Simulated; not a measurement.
Born–Oppenheimer molecular dynamics of CH₇BSSi (11 atoms, charge 0, multiplicity 1). It goes on from the last frame of an earlier run, with new velocities.

Computed with an electronic-structure code, RKS PBE-D4/STO-3G.

| Item | Value |
| --- | --- |
| ensemble | NVT, Nosé–Hoover chain |
| time step | 0.5 fs |
| steps asked | 400 |
| set temperature | 500 K |
| thermostat | time constant 50 fs, chain length 1 |
| seed | 658799 |

Frames 0.5 fs apart, positions in Å, forces in eV/Å.

Velocities at 40.0 fs (Å/ps):

```
B 2.51 -2.00 -0.01
Si -3.50 -2.13 4.61
C 1.80 2.40 1.10
S 2.17 1.69 -1.37
H -19.52 -16.29 -29.27
H 17.34 -9.95 -16.03
H -25.46 -5.39 25.44
H 3.94 28.62 -32.65
H 28.21 -0.54 -43.57
H -3.54 -11.91 -10.33
H -20.75 14.01 8.66
```

```xyz
11
Properties=species:S:1:pos:R:3:forces:R:3 time_fs=40.0 energy_less_start_eV=0.051 T=478
B -0.615 1.861 -0.277 0.03 -0.76 0.63
Si 0.161 0.037 -0.614 0.06 0.76 -0.40
C 0.547 -0.706 1.094 0.01 -0.06 -0.41
S -1.475 -1.228 -1.286 0.53 0.35 -0.31
H -1.334 2.475 -1.000 0.38 -0.04 0.07
H -0.512 2.195 0.878 -0.09 0.25 -0.76
H 1.401 0.015 -1.576 -1.60 -0.10 1.29
H -0.293 -0.739 1.810 -0.36 0.05 -0.52
H 0.856 -1.740 0.900 0.35 -0.26 0.45
H 1.320 -0.158 1.627 0.82 0.11 0.10
H -0.573 -2.025 -1.929 -0.14 -0.28 -0.14
11
Properties=species:S:1:pos:R:3:forces:R:3 time_fs=40.5 energy_less_start_eV=0.024 T=501
B -0.614 1.860 -0.277 -0.18 -0.72 0.17
Si 0.160 0.036 -0.611 -0.07 0.80 -0.30
C 0.548 -0.705 1.095 0.30 -0.45 -1.03
S -1.474 -1.227 -1.286 0.22 0.57 -0.10
H -1.343 2.466 -1.015 0.57 -0.17 0.32
H -0.504 2.191 0.869 -0.10 0.36 -0.54
H 1.387 0.012 -1.562 -1.39 -0.10 1.11
H -0.291 -0.725 1.793 -0.65 -0.11 -0.18
H 0.870 -1.741 0.879 0.13 0.05 0.64
H 1.319 -0.164 1.622 1.03 0.29 0.25
H -0.584 -2.019 -1.925 0.14 -0.52 -0.34
11
Properties=species:S:1:pos:R:3:forces:R:3 time_fs=41.0 energy_less_start_eV=0.018 T=508
B -0.612 1.859 -0.277 -0.37 -0.70 -0.30
Si 0.158 0.035 -0.609 -0.26 0.85 -0.15
C 0.549 -0.704 1.095 0.64 -0.79 -1.59
S -1.473 -1.226 -1.287 -0.07 0.78 0.09
H -1.351 2.458 -1.029 0.74 -0.27 0.54
H -0.495 2.187 0.859 -0.10 0.49 -0.28
H 1.369 0.009 -1.545 -1.11 -0.10 0.88
H -0.291 -0.711 1.776 -0.93 -0.26 0.15
H 0.885 -1.742 0.859 -0.10 0.33 0.82
H 1.321 -0.169 1.618 1.15 0.43 0.36
H -0.594 -2.013 -1.922 0.41 -0.75 -0.52
11
Properties=species:S:1:pos:R:3:forces:R:3 time_fs=41.5 energy_less_start_eV=0.028 T=502
B -0.611 1.857 -0.277 -0.53 -0.72 -0.74
Si 0.156 0.034 -0.607 -0.53 0.88 0.06
C 0.550 -0.703 1.095 1.00 -1.02 -2.01
S -1.472 -1.225 -1.288 -0.34 0.96 0.25
H -1.358 2.449 -1.041 0.87 -0.33 0.71
H -0.487 2.184 0.848 -0.10 0.61 -0.01
H 1.348 0.005 -1.526 -0.74 -0.11 0.58
H -0.293 -0.697 1.759 -1.13 -0.38 0.42
H 0.900 -1.741 0.841 -0.31 0.55 0.99
H 1.326 -0.173 1.614 1.16 0.50 0.42
H -0.603 -2.010 -1.920 0.64 -0.94 -0.68
11
Properties=species:S:1:pos:R:3:forces:R:3 time_fs=42.0 energy_less_start_eV=0.046 T=488
B -0.610 1.856 -0.277 -0.65 -0.76 -1.14
Si 0.154 0.033 -0.605 -0.87 0.91 0.32
C 0.551 -0.702 1.095 1.33 -1.12 -2.24
S -1.471 -1.224 -1.288 -0.53 1.08 0.37
H -1.362 2.439 -1.052 0.95 -0.36 0.84
H -0.479 2.183 0.837 -0.09 0.72 0.26
H 1.325 0.002 -1.506 -0.30 -0.11 0.22
H -0.298 -0.685 1.742 -1.22 -0.49 0.62
H 0.913 -1.740 0.826 -0.49 0.69 1.12
H 1.333 -0.176 1.612 1.06 0.50 0.41
H -0.611 -2.008 -1.919 0.81 -1.07 -0.79
11
Properties=species:S:1:pos:R:3:forces:R:3 time_fs=42.5 energy_less_start_eV=0.067 T=471
B -0.609 1.854 -0.278 -0.72 -0.82 -1.45
Si 0.152 0.032 -0.602 -1.28 0.94 0.63
C 0.553 -0.701 1.094 1.58 -1.08 -2.27
S -1.470 -1.223 -1.289 -0.65 1.12 0.42
H -1.364 2.428 -1.061 0.98 -0.36 0.92
H -0.472 2.183 0.826 -0.07 0.82 0.50
H 1.302 -0.002 -1.484 0.22 -0.11 -0.20
H -0.306 -0.673 1.728 -1.16 -0.58 0.71
H 0.926 -1.736 0.813 -0.64 0.75 1.22
H 1.343 -0.178 1.610 0.85 0.44 0.35
H -0.616 -2.009 -1.921 0.88 -1.11 -0.83
11
Properties=species:S:1:pos:R:3:forces:R:3 time_fs=43.0 energy_less_start_eV=0.088 T=454
B -0.609 1.852 -0.278 -0.73 -0.88 -1.65
Si 0.150 0.032 -0.600 -1.73 0.96 0.97
C 0.555 -0.701 1.093 1.72 -0.92 -2.11
S -1.469 -1.222 -1.290 -0.67 1.06 0.40
H -1.363 2.416 -1.067 0.97 -0.32 0.94
H -0.464 2.186 0.817 -0.06 0.90 0.68
H 1.279 -0.006 -1.464 0.78 -0.12 -0.65
H -0.317 -0.663 1.715 -0.95 -0.65 0.70
H 0.938 -1.731 0.803 -0.74 0.71 1.28
H 1.355 -0.179 1.609 0.56 0.34 0.24
H -0.620 -2.013 -1.924 0.87 -1.07 -0.80
11
Properties=species:S:1:pos:R:3:forces:R:3 time_fs=43.5 energy_less_start_eV=0.109 T=438
B -0.608 1.850 -0.279 -0.69 -0.95 -1.71
Si 0.148 0.031 -0.597 -2.18 0.97 1.31
C 0.557 -0.701 1.091 1.73 -0.65 -1.79
S -1.468 -1.221 -1.290 -0.60 0.92 0.31
H -1.360 2.403 -1.072 0.90 -0.25 0.90
H -0.457 2.191 0.810 -0.06 0.94 0.77
H 1.258 -0.011 -1.445 1.35 -0.13 -1.11
H -0.330 -0.655 1.704 -0.62 -0.72 0.60
H 0.947 -1.724 0.796 -0.80 0.59 1.29
H 1.368 -0.179 1.609 0.22 0.21 0.11
H -0.622 -2.020 -1.929 0.76 -0.94 -0.70
11
Properties=species:S:1:pos:R:3:forces:R:3 time_fs=44.0 energy_less_start_eV=0.129 T=421
B -0.608 1.848 -0.281 -0.60 -1.00 -1.62
Si 0.146 0.031 -0.595 -2.58 0.98 1.60
C 0.560 -0.701 1.089 1.62 -0.30 -1.37
S -1.467 -1.219 -1.291 -0.47 0.71 0.16
H -1.355 2.390 -1.074 0.78 -0.15 0.81
H -0.449 2.197 0.804 -0.06 0.95 0.77
H 1.241 -0.015 -1.428 1.86 -0.13 -1.52
H -0.344 -0.648 1.694 -0.19 -0.78 0.46
H 0.955 -1.716 0.793 -0.82 0.38 1.27
H 1.381 -0.178 1.609 -0.13 0.08 -0.02
H -0.622 -2.028 -1.936 0.58 -0.74 -0.54
11
Properties=species:S:1:pos:R:3:forces:R:3 time_fs=44.5 energy_less_start_eV=0.147 T=408
B -0.607 1.845 -0.282 -0.44 -1.03 -1.37
Si 0.143 0.030 -0.592 -2.85 0.98 1.80
C 0.563 -0.701 1.086 1.41 0.10 -0.90
S -1.466 -1.218 -1.291 -0.30 0.44 -0.02
H -1.348 2.376 -1.075 0.61 -0.02 0.66
H -0.442 2.207 0.800 -0.07 0.91 0.67
H 1.227 -0.020 -1.415 2.25 -0.13 -1.84
H -0.359 -0.643 1.685 0.27 -0.82 0.30
H 0.960 -1.707 0.792 -0.78 0.10 1.20
H 1.395 -0.177 1.609 -0.46 -0.04 -0.14
H -0.620 -2.039 -1.945 0.35 -0.48 -0.34
11
Properties=species:S:1:pos:R:3:forces:R:3 time_fs=45.0 energy_less_start_eV=0.157 T=400
B -0.607 1.842 -0.285 -0.22 -1.05 -0.99
Si 0.140 0.030 -0.589 -2.93 0.95 1.85
C 0.566 -0.701 1.084 1.14 0.52 -0.44
S -1.465 -1.216 -1.292 -0.11 0.15 -0.23
H -1.340 2.362 -1.073 0.40 0.14 0.45
H -0.435 2.218 0.798 -0.10 0.84 0.50
H 1.220 -0.026 -1.407 2.45 -0.13 -2.01
H -0.374 -0.640 1.677 0.71 -0.85 0.15
H 0.964 -1.698 0.794 -0.71 -0.23 1.10
H 1.407 -0.176 1.609 -0.74 -0.14 -0.24
H -0.618 -2.050 -1.954 0.11 -0.21 -0.13
11
Properties=species:S:1:pos:R:3:forces:R:3 time_fs=45.5 energy_less_start_eV=0.157 T=401
B -0.607 1.839 -0.287 0.03 -1.04 -0.52
Si 0.137 0.030 -0.586 -2.78 0.90 1.74
C 0.569 -0.701 1.081 0.82 0.92 -0.02
S -1.464 -1.215 -1.293 0.07 -0.14 -0.44
H -1.331 2.349 -1.071 0.16 0.31 0.20
H -0.428 2.232 0.797 -0.13 0.73 0.26
H 1.217 -0.031 -1.403 2.43 -0.11 -2.01
H -0.386 -0.639 1.669 1.09 -0.86 0.03
H 0.966 -1.689 0.799 -0.60 -0.59 0.97
H 1.418 -0.176 1.608 -0.96 -0.20 -0.31
H -0.615 -2.062 -1.963 -0.12 0.07 0.09
```

Of the whole run (200 fs, mean temperature of the second half 553 K): The conserved energy stayed within 0.32 meV per atom of its start (net change 0.082 meV per atom), so the integration is sound. The mean temperature of the second half is 11 % above the set value. A run of 0.2 ps of so small a system gives no equilibrium averages. Limits of this set-up: minimal basis.

Run time: 13 min on 1 CPU thread of a shared host.
